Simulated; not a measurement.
NSi, charge +1, triplet, geometry from GFN2-xTB of the parent state (a state made from the parent by changing its charge; the spin is typed, not shown lowest); the program with R2SCAN/6-31G*.

The program was given this input:
Input:
```yaml
crystal:
  periodic: [false, false, false]
  atoms:
    - {symbol: Si, position_ang: [-0.00000000, -0.00000000, -0.52212322]}
    - {symbol: N, position_ang: [0.00000000, 0.00000000, 1.04424644]}
basis:
  gaussian:
    orbitals: 6-31G*
hamiltonian:
  xc: r2scan
total_charge: 1
magnetization: {spin_polarized: true, initial_magnetization: 2}
```

The log (banner, timings and long lists left out):

```
Functional definition: r2SCAN
374 factors; their error is unknown
mean field evaluation 1: about -9330.9923 eV, gradient 6.0e1 eV
mean field evaluation 2: about -9225.7966 eV, gradient 1.0e2 eV
mean field evaluation 4: about -9349.1438 eV, gradient 1.9e1 eV
mean field evaluation 8: about -9351.4693 eV, gradient 1.0e-1 eV
mean field evaluation 16: about -9351.4351 eV, gradient 3.3e-4 eV
mean field evaluation 32: about -9350.8039 eV, gradient 2.5e-3 eV
mean field -9351.43506748 eV, -343.6589000994 hartree, gradient 2.3e-5 eV, S^2 2.020547; 6 other end points of the search recorded, 0 dependent functions left out
reference -9351.43507632 eV, -343.6589004244 hartree; 11, 9 occupied and 23, 25 virtual orbitals, 374 factors
Total energy: -9351.43507632 eV, -343.6589004244 hartree
```
